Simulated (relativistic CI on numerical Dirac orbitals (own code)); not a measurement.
Energy levels of Cn71+

Computed by Dirac-Coulomb-Breit CI, separate exchange-only KLI orbitals for each configuration, model QED (radiative potential, 1s self-energy scaled to tabulated hydrogen-like ionisation energies up to Z = 110 and extrapolated), unscaled Slater integrals (own radial code, finite nucleus).

Configurations in the expansion (outside the closed core [Ar] 3d10): 4s2.4p6.4d5, 4s2.4p6.4d4.4f, 4s2.4p5.4d6, 4s2.4p5.4d5.4f, 4s.4p6.4d6, 4s.4p6.4d5.4f, 4s2.4p6.4d3.4f.5s, 4s2.4p6.4d4.5s, 4s2.4p6.4d4.5p, 4s2.4p6.4d4.5d, 4s2.4p5.4d5.5s, 4s2.4p6.4d4.5f, 4s2.4p6.4d3.5s.5p, 4s2.4p6.4d4.5g, 4s.4p6.4d4.4f.5s, 4p6.4d6.4f, 4s2.4p6.4d4.6s, 4p6.4d7, 4p5.4d8, 4p5.4d7.4f, 4s2.4p6.4d3.5s2, 4s2.4p6.4d2.4f.5s2, 4s2.4p5.4d3.4f.5s2, 4s.4p6.4d3.4f.5s2. Double excitations out of closed p, d and f shells are left out; levels of such configurations are missing from the list, as are those of other unlisted configurations, and high levels can miss mixing partners. These lack a partner that the ground configuration has and come out too high: 4s2.4p5.4d5.5s.

The lowest level is 4s2.4p6.4d5 2D_5/2, with 29 % of that term; Hund's rules for 4s2.4p6.4d5 give 6S with J = 5/2, of which the calculation keeps J, while another term leads.

| No. | Configuration | Term | J | E (eV) | % | Landé g | Lifetime (s) |
| --- | --- | --- | --- | --- | --- | --- | --- |
| 1 | 4s2.4p6.4d5 | 2D | 5/2 | 0.000 | 29 | 1.210 |  |
| 2 | 4s2.4p6.4d5 | 6S | 5/2 | 146.326 | 27 | 1.306 | 2.20e-08 |
| 3 | 4s2.4p6.4d5 | 4G | 7/2 | 154.253 | 28 | 1.167 | 5.16e-08 |
| 4 | 4s2.4p6.4d5 | 2H | 11/2 | 155.214 | 48 | 1.083 |  |
| 5 | 4s2.4p6.4d5 | 4D | 3/2 | 156.115 | 37 | 1.098 | 2.59e-08 |
| 6 | 4s2.4p6.4d5 | 2G | 9/2 | 159.551 | 39 | 1.122 | 2.25e-05 |
| 7 | 4s2.4p6.4d5 | 2D | 5/2 | 163.059 | 43 | 1.114 | 2.03e-06 |
| 8 | 4s2.4p6.4d5 | 2F | 7/2 | 165.569 | 39 | 1.048 | 1.28e-06 |
| 9 | 4s2.4p6.4d5 | 2S | 1/2 | 167.218 | 38 | 1.668 | 6.61e-06 |
| 10 | 4s2.4p6.4d5 | 2D | 3/2 | 181.290 | 68 | 0.809 | 4.39e-07 |
| 11 | 4s2.4p6.4d5 | 6S | 5/2 | 299.774 | 41 | 1.347 | 1.24e-08 |
| 12 | 4s2.4p6.4d5 | 4D | 7/2 | 306.469 | 52 | 1.205 | 2.08e-08 |
| 13 | 4s2.4p6.4d5 | 4G | 11/2 | 306.669 | 51 | 1.091 | 3.12e-08 |
| 14 | 4s2.4p6.4d5 | 4G | 9/2 | 308.177 | 66 | 1.139 | 3.11e-08 |
| 15 | 4s2.4p6.4d5 | 2I | 13/2 | 310.547 | 99 | 1.064 | 1.62e-07 |
| 16 | 4s2.4p6.4d5 | 4D | 1/2 | 312.225 | 79 | 0.393 | 1.66e-08 |
| 17 | 4s2.4p6.4d5 | 2F | 5/2 | 313.923 | 42 | 1.014 | 2.33e-08 |
| 18 | 4s2.4p6.4d5 | 4P | 3/2 | 314.106 | 54 | 1.151 | 1.37e-08 |
| 19 | 4s2.4p6.4d5 | 2H | 9/2 | 318.350 | 52 | 1.098 | 2.23e-08 |
| 20 | 4s2.4p6.4d5 | 2G | 7/2 | 319.642 | 61 | 0.979 | 6.65e-08 |
| 21 | 4s2.4p6.4d5 | 2D | 3/2 | 321.040 | 80 | 0.864 | 5.17e-08 |
| 22 | 4s2.4p6.4d5 | 4F | 5/2 | 321.676 | 66 | 1.049 | 1.96e-08 |
| 23 | 4s2.4p6.4d5 | 4P | 1/2 | 326.670 | 52 | 1.728 | 2.96e-08 |
| 24 | 4s2.4p6.4d5 | 2G | 7/2 | 326.796 | 49 | 1.022 | 4.29e-08 |
| 25 | 4s2.4p6.4d5 | 2G | 9/2 | 332.795 | 82 | 1.098 | 8.10e-08 |
| 26 | 4s2.4p6.4d5 | 2P | 3/2 | 343.619 | 74 | 1.173 | 7.77e-08 |
| 27 | 4s2.4p6.4d5 | 2D | 5/2 | 347.782 | 83 | 1.172 | 5.29e-08 |
| 28 | 4d4(3P).4f | 4G° | 5/2 | 367.603 | 29 | 0.835 | 5.56e-11 |
| 29 | 4d4(1S).4f | 2F° | 7/2 | 427.862 | 18 | 1.143 | 2.82e-12 |
| 30 | 4s2.4p6.4d5 | 4P | 5/2 | 462.571 | 32 | 1.270 | 9.13e-09 |

Energies count from the lowest computed level; ° marks odd parity; lifetimes are radiative, by E1, M1, E2, M2, E3 decay to levels of this space only; some are left blank where a channel outside the calculation adds to the decay or the decay crosses a small, uncertain gap. Percentages are summed over parent terms; the parents shown are those of the largest component, closed shells are left out there.

The mean weight of the leading LS term, summed over parents, in these 30 levels is 52 %, and that of the leading jj configuration (from the same eigenvectors) 99 %, so jj coupling describes them better and the LS labels are nominal.

At this charge energies of transitions that change n are usually good to better than 1 %, and those within a shell (Δn = 0) to a few per cent.

LS names give the leading component of a level, which can be under half, so a name can repeat, a term be missing and a line seem to break the LS rules.

The calculation behind this needed 16 s (wall time) on one thread of Intel Xeon 6975P-C (Granite Rapids). The host was shared, so the time is rough.
